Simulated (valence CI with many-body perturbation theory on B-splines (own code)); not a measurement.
Which ion has this spectrum?

A relativistic CI+MBPT calculation for an atom or ion with 23 electrons gives these levels (Ry):

```json
{"J": "5/2", "Parity": "even", "E": "0.000", "g": "1.20"}
{"J": "5/2", "Parity": "even", "E": "22.330", "g": "1.29"}
{"J": "11/2", "Parity": "even", "E": "23.376", "g": "1.07"}
{"J": "7/2", "Parity": "even", "E": "23.430", "g": "1.15"}
{"J": "3/2", "Parity": "even", "E": "23.789", "g": "1.08"}
{"J": "9/2", "Parity": "even", "E": "24.181", "g": "1.11"}
{"J": "5/2", "Parity": "even", "E": "24.737", "g": "1.11"}
{"J": "7/2", "Parity": "even", "E": "25.162", "g": "1.04"}
{"J": "1/2", "Parity": "even", "E": "25.480", "g": "1.66"}
{"J": "3/2", "Parity": "even", "E": "27.518", "g": "0.80"}
```

The energies are calculated, and their last digits are not significant.

Problem. Which is it?
A. No79+
B. Rf81+
C. Lr80+
D. Es76+

Solution. A. No79+, ground level (3d3/2^4 3d5/2) J=5/2.

The run behind this took 64 s (wall time) on one thread of Arm Neoverse V2. The host was shared with other jobs, which can slow a run.
